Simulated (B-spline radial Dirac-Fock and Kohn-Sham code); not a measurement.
Core and valence levels of Po⁴³⁺

System: Po⁴³⁺, 1s2 2s2 2p6 3s2 3p6 3d10 4s2 4p6 4d5; nuclear rms radius 5.5628 fm (A = 209).

Level of theory: Dirac-Fock ΔSCF + Breit + QED; a radial atomic solver. No correlation. Energies are counted from the vacuum level.

All terms are in eV, carry their sign (relaxation lowers the binding energy) and add up to the binding energy; ⟨r⟩ is the mean radius of the orbital in the initial state.

| subshell | −ε (Koopmans) | relaxation | Gaunt | retardation | QED | binding energy | ⟨r⟩ (bohr) |
| --- | --- | --- | --- | --- | --- | --- | --- |
| K (1s) | 95743.0 | -66.11 | -389.78 | 37.20 | -185.84 | 95138.5 | 0.016 |
| L1 (2s) | 19079.2 | -28.12 | -46.24 | 3.56 | -29.06 | 18979.3 | 0.065 |
| L2 (2p1/2) | 18387.8 | -33.11 | -77.50 | 7.90 | -1.14 | 18283.9 | 0.053 |
| L3 (2p3/2) | 15927.4 | -28.76 | -51.61 | 11.54 | -3.39 | 15855.2 | 0.062 |
| M1 (3s) | 6173.6 | -7.75 | -9.60 | 0.75 | -6.96 | 6150.1 | 0.166 |
| M2 (3p1/2) | 5866.9 | -8.70 | -15.85 | 1.42 | -0.46 | 5843.3 | 0.157 |
| M3 (3p3/2) | 5294.3 | -7.34 | -10.39 | 2.41 | -0.91 | 5278.1 | 0.173 |
| M4 (3d3/2) | 4804.8 | -9.57 | -7.23 | 0.67 | 0.51 | 4789.2 | 0.150 |
| M5 (3d5/2) | 4684.8 | -8.99 | -5.17 | 0.73 | 0.20 | 4671.6 | 0.155 |
| N1 (4s) | 2747.2 | -1.24 | -3.00 | 0.29 | -2.15 | 2741.1 | 0.341 |
| N2 (4p1/2) | 2605.7 | -1.35 | -4.79 | 0.48 | -0.13 | 2599.9 | 0.338 |
| N3 (4p3/2) | 2428.0 | -1.12 | -3.14 | 0.80 | -0.28 | 2424.2 | 0.362 |
| N4,5 (4d) | 2195.9 | -1.22 | -1.68 | 0.29 | 0.09 | 2193.4 | 0.357 |

For the deepest level, K (1s), the Breit terms make up -0.371 % of the binding energy, QED -0.195 % and orbital relaxation -0.069 %.

Going to the tabulated ground configuration of the next ion removes an electron from N4,5 (4d), computed at 2193.4 eV. NIST lists 2177 ± 4 eV as the ionisation energy of this species (theoretical), -16.41 eV from the computed value. Where a p, d or f shell is open in either ion the computed value averages over both j values and all terms, while the table refers to the lowest levels; that difference holds spin-orbit splitting (largest in heavy or highly charged ions), term energies where several electrons share open shells, and correlation, and it can reach 10 % or more.
